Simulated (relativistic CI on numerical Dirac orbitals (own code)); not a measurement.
# Slater and spin-orbit integrals, Rg CX

Computed by Dirac-Coulomb-Breit CI, orbitals from a KLI potential per configuration, model QED, unscaled Slater integrals (own radial code, finite nucleus).

Slater integrals F^k, G^k are unscaled and averaged over j, outside the closed core (none); ζ comes from projecting the Hamiltonian with its Breit term on Σ l·s of the shell.

- 1s2s: G^0(1s,2s) = 1.2628e+06 cm⁻¹; <r>(1s) = 0.009901, <r^2>(1s) = 0.0001427, <r>(2s) = 0.03927, <r^2>(2s) = 0.001898 (bohr units).
- 1s2p: G^1(1s,2p) = 1.0607e+06, ζ(2p) = 6.2222e+07 cm⁻¹; <r>(1s) = 0.009901, <r^2>(1s) = 0.0001427, <r>(2p) = 0.03827, <r^2>(2p) = 0.001849 (bohr units).
- 1s3s: G^0(1s,3s) = 315700 cm⁻¹; <r>(1s) = 0.009894, <r^2>(1s) = 0.0001425, <r>(3s) = 0.09623, <r^2>(3s) = 0.01076 (bohr units).

Averages of the first 10 configurations, taken without configuration mixing, which lowers the lowest level and can move excited configurations by several eV; other configurations of the list can lie among them:

```csv
Configuration,Parity,States,Average energy above the lowest level (eV)
1s²,even,1,3
1s2s,even,4,151477
1s2p,odd,12,159169
1s3s,even,4,183170
1s3p,odd,12,185456
1s3d,even,20,187048
1s4s,even,4,193701
1s4p,odd,12,194643
1s4d,even,20,195307
1s4f,odd,28,195516
```

Timing: a run of the calculation behind this needed 2.7 s of wall time on one thread (processor not recorded).
